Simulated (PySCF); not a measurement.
C4H10AlClO, singlet, at a GFN2-xTB geometry (such geometries of metal compounds can be far from the true shape), with bond 17-8 at 2.4 times its length.

Input for PySCF:
```python
from pyscf import gto, scf, mcscf, mp
import numpy

mol = gto.M(
    atom='''
Al    1.197317   -0.219334    0.907177
Cl    0.678900   -0.699230    2.808254
H     2.656685   -0.114355    0.526175
O     0.118323    0.072302   -0.290035
C    -0.683920    0.348312   -1.407652
C    -1.675647    1.453202   -1.034777
C     0.216897    0.806965   -2.556405
C    -1.433394   -0.928415   -1.796555
H    -2.312551    1.694558   -1.881361
H    -1.133494    2.346273   -0.731246
H    -2.295221    1.126265   -0.202926
H     0.763775    1.698666   -2.258994
H    -0.374255    1.028370   -3.440809
H     0.935434    0.025465   -2.791819
H    -2.050885   -1.260561   -0.965137
H    -0.720285   -1.715274   -2.033017
H    -2.951219   -0.500139   -3.873269
''',
    basis='sto-3g',
    charge=0,
    spin=0,
    verbose=4,
)

mf = scf.RHF(mol)
mf.kernel()
mc = mcscf.CASSCF(mf, 4, 2)
mc.fix_spin_(ss=0.0)
noons, natorbs = mcscf.addons.make_natural_orbitals(mp.MP2(mf).run())
mc.kernel(natorbs)
occ = numpy.linalg.eigvalsh(mc.fcisolver.make_rdm1(mc.ci, mc.ncas, mc.nelecas))[::-1]
ss = mc.fcisolver.spin_square(mc.ci, mc.ncas, mc.nelecas)[0]
print('natural occupations', occ.round(4), ' <S^2>', round(ss, 4))
```

Task: What total energy does CASSCF(2,4)/STO-3G (PySCF) give?

Result: -922.8502 Eh

Task: What is the computed SCF-reference Mulliken (on the basis functions themselves) charges in atom order (CASSCF(2,4)/STO-3G)?

Result: Al1 1.16, Cl2 -0.50, H3 -0.25, O4 -0.55, C5 0.18, C6 -0.19, C7 -0.19, C8 -0.08, H9 0.07, H10 0.06, H11 0.06, H12 0.06, H13 0.07, H14 0.06, H15 0.06, H16 0.05, H17 -0.08

Task: Predict the natural occupations of the active orbitals from CASSCF(2,4)/STO-3G.

Result: 1.30, 0.70, 0.00, 0.00

Task: Give the SCF-reference HOMO-LUMO gap at the level CASSCF(2,4)/STO-3G.

Result: 8.01 eV
